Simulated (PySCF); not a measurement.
Isomers of C6H4F3P, one GFN2-xTB conformer each. Single-point energies are computed at PBE0/pcSseg-1 (PySCF, gas phase, no added dispersion term), electronic only.

**Question.** Rank them by PBE0/pcSseg-1 energy, lowest first (kJ/mol).
A. `FC(F)(F)c1ccccp1`
B. `FC(F)(F)C1=CC=PC=C1`
C. `FC(F)(F)c1cccpc1`
D. `C#CP(C#CC)C(F)(F)F`

**Answer.** B (0.0), C (0.8), A (3.4), D (376.0).

As drawn, the lowest has an aromatic ring, which the highest lacks; the highest has a C≡C bond, which the lowest lacks. Neighbours about 10 kJ/mol apart or less (FC(F)(F)c1ccpcc1 and FC(F)(F)c1cccpc1; FC(F)(F)c1cccpc1 and FC(F)(F)c1ccccp1) can change places with a better method, another conformer or zero-point energy. GFN2-xTB itself gives, in the same order: 5.4, 6.3, 0.0, 310.6. GFN2-xTB puts FC(F)(F)c1ccccp1 lowest instead; measured from each level's own lowest isomer, the values differ by up to 65.4 kJ/mol (C#CP(C#CC)C(F)(F)F: 310.6 against 376.0).

**Question.** Which frontier levels, dipoles and rotational constants go with these structures?

**Answer.** 
```json
{"SMILES": "FC(F)(F)c1ccpcc1", "HOMO (eV, PBE0/pcSseg-1)": "-7.77", "LUMO (eV)": "-2.20", "dipole (D)": "1.36", "A, B, C (MHz)": "2715, 696.5, 613.3"}
{"SMILES": "FC(F)(F)c1cccpc1", "HOMO (eV, PBE0/pcSseg-1)": "-7.72", "LUMO (eV)": "-2.03", "dipole (D)": "2.43", "A, B, C (MHz)": "2365, 762.7, 641.0"}
{"SMILES": "FC(F)(F)c1ccccp1", "HOMO (eV, PBE0/pcSseg-1)": "-7.74", "LUMO (eV)": "-2.10", "dipole (D)": "3.76", "A, B, C (MHz)": "2222, 879.4, 707.3"}
{"SMILES": "C#CP(C#CC)C(F)(F)F", "HOMO (eV, PBE0/pcSseg-1)": "-7.47", "LUMO (eV)": "-0.99", "dipole (D)": "3.04", "A, B, C (MHz)": "1446, 870.3, 661.2"}
```

Run times: 4 timed runs behind this (PBE0/pcSseg-1 NMR shielding; inputs of 14 atoms) took 32 s to 1.9 min of wall time each, on one thread of Arm Neoverse N1 or Arm Neoverse V1 (where recorded). Some hosts were shared with other jobs.
